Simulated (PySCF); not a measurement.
Job file and geometry (Å, from PBE0-D3(BJ)/def2-SVP) of an NMR shielding run on SMILES [F][Ta]([F])([F])([F])[F], F5Ta, GIAO PBE0/pcSseg-1 Ta:def2-TZVP NMR shielding, core potentials past Kr, else non-relativistic, gas phase (PySCF); density fitting, a coarse starting grid and PySCF grid level 2 are the driver's defaults:

```
{"job": {"kind": "nmr", "xc": "PBE0", "basis": {"default": "pcSseg-1", "Ta": "def2-TZVP"}}, "charge": 0, "multiplicity": 1}
Ta    -0.001445    -0.000274     0.000091
F     -0.016622    -0.005127     1.880064
F      0.001455     0.003985    -1.879892
F      1.849956     0.009300     0.008567
F     -0.923047     1.607315    -0.000108
F     -0.910297    -1.615199    -0.008722
```

**Question.** Write the output of this run.

**Answer.** 
```
coarse grid: 35376 points
cycle   1  E = -555.9273081443  dE = -1.984e+01  |g| = 1.023e+00  |ddm| = 6.708e+00
cycle   2  E = -555.4844433603  dE =  4.429e-01  |g| = 1.967e+00  |ddm| = 1.196e+00
cycle   3  E = -556.0697142799  dE = -5.853e-01  |g| = 1.819e-01  |ddm| = 9.369e-01
cycle   4  E = -556.0770256932  dE = -7.311e-03  |g| = 3.863e-02  |ddm| = 1.824e-01
cycle   5  E = -556.0773292415  dE = -3.035e-04  |g| = 4.868e-03  |ddm| = 2.638e-02
cycle   6  E = -556.0773320617  dE = -2.820e-06  |g| = 2.281e-03  |ddm| = 2.980e-03
final grid: 73576 points
cycle   7  E = -556.0769894846  dE =  1.503e-06  |g| = 4.120e-03  |ddm| = 2.771e-03
cycle   8  E = -556.0769837344  dE =  5.750e-06  |g| = 7.435e-03  |ddm| = 4.796e-03
cycle   9  E = -556.0769920291  dE = -8.295e-06  |g| = 3.931e-05  |ddm| = 3.088e-03
cycle  10  E = -556.0769920293  dE = -1.562e-10  |g| = 1.871e-05  |ddm| = 2.256e-05
converged SCF energy = -556.0769920293

GIAO shielding tensors (ppm)
atom      isotropic    diamagn.    paramagn.     s11        s22        s33       span
  0 Ta         nan         nan         nan        nan        nan        nan        nan
  1 F       27.869     471.491    -443.622   -128.778   -123.762    336.148    464.926
  2 F       27.823     471.490    -443.668   -128.749   -123.829    336.045    464.794
  3 F       13.112     468.967    -455.855   -153.478   -131.311    324.125    477.603
  4 F       12.984     469.036    -456.052   -154.960   -129.319    323.229    478.189
  5 F       13.001     469.043    -456.041   -155.079   -129.146    323.229    478.308
```

**Question.** Turn these shieldings into chemical shifts. δ = σ(ref) − σ, references computed at the same level: $^{19}$F (177.25 ppm) against CFCl3.

**Answer.** Averaging equivalent atoms: F 1/2/3/4/5: 158.3 ppm. No reference was computed at this level for Ta. Unscaled 19F shifts against computed CFCl3 carry errors that often reach 10 to 50 ppm.

Ta is described by an effective core potential, so it has no shielding of its own here; spin–orbit effects on the atoms bonded to it, which can be large, are absent, and the values of these neighbours are rough.

Size and cost of the density-fitted run: 125 basis functions, 9.8 s wall time on 1 thread of an Arm Neoverse V1, shared host.
